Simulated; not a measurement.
Results at the PBE0-D4/def2-TZVP geometry: LUMO energy (ωB97M-V/def2-TZVPP) 2.14 eV; HOMO–LUMO gap (ωB97M-V/def2-TZVPP) 11.05 eV; LUMO energy (B3LYP/def2-TZVPP) 0.19 eV.

Each molecule was computed in one conformer, which needn't be the lowest.

**Question.** Which molecule gave them?
A. `C[C@@H]1CCC[C@H]1C`
B. `CC(C)C(C)(C)S`
C. `CCCCCCCC#N`
D. `CCCCSCC`

**Answer.** B. The others give `CCCCCCCC#N`: 2.17, 13.51, 0.37; `CCCCSCC`: 2.41, 10.82, 0.63; `C[C@@H]1CCC[C@H]1C`: 2.64, 13.37, 0.88.

B3LYP here is the variant with VWN-RPA as its local correlation; programs differ in this.

Wall-clock times of runs on species here: PBE0-D4/def2-TZVP relaxation (4 runs), 17 to 48 s each. They ran on one NVIDIA H100 GPU, with 2 to 5 threads of AMD EPYC 7R13. Shared hosts and GPUs; development build.
